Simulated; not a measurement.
CH6InNSi at its PBE0-D4/def2-TZVP geometry, where that method's forces vanish. Charge 0, multiplicity 1. In: def2 effective core potential. The bonds changed during the relaxation, so this is another structure than the one it started from.

```xyz
10

Si    0.0695    1.0892    0.6707
C    -0.6503   -0.5519    0.1148
N     0.1680   -1.0438   -0.9772
In    2.2035   -0.8010   -1.4521
H    -0.4040    1.5423    2.0080
H    -0.1946    2.1535   -0.3336
H     1.5587    0.9182    0.7431
H    -1.6910   -0.3675   -0.1908
H    -0.3493   -1.6971   -1.5551
H    -0.7105   -1.2419    0.9722
```

(1) What forces (eV/Å) does PBE-D4/def2-TZVPP give on these atoms? (Estimate.)

## Answers

(1) The program gave:
```
Si1  0.018  0.083  0.033
C2  -0.042  0.022  0.042
N3   0.035  0.053  0.053
In4  0.345  0.048 -0.085
H5  -0.045  0.047  0.141
H6  -0.023  0.101 -0.101
H7   0.140 -0.020  0.008
H8  -0.223  0.031 -0.041
H9  -0.181 -0.235 -0.231
H10 -0.025 -0.130  0.182
```

Wall-clock times of runs on this molecule (10 atoms): PBE-D4/def2-TZVPP single point, 2.7 s; PBE0-D4/def2-TZVPP single point, 3.2 s; PBE0-D4/def2-TZVP relaxation, 97 s; PBE0-D4/def2-TZVP vibrational analysis, 2.5 min. They ran on 4 threads of Arm Neoverse V1. The hosts were shared, and the program was a development build.
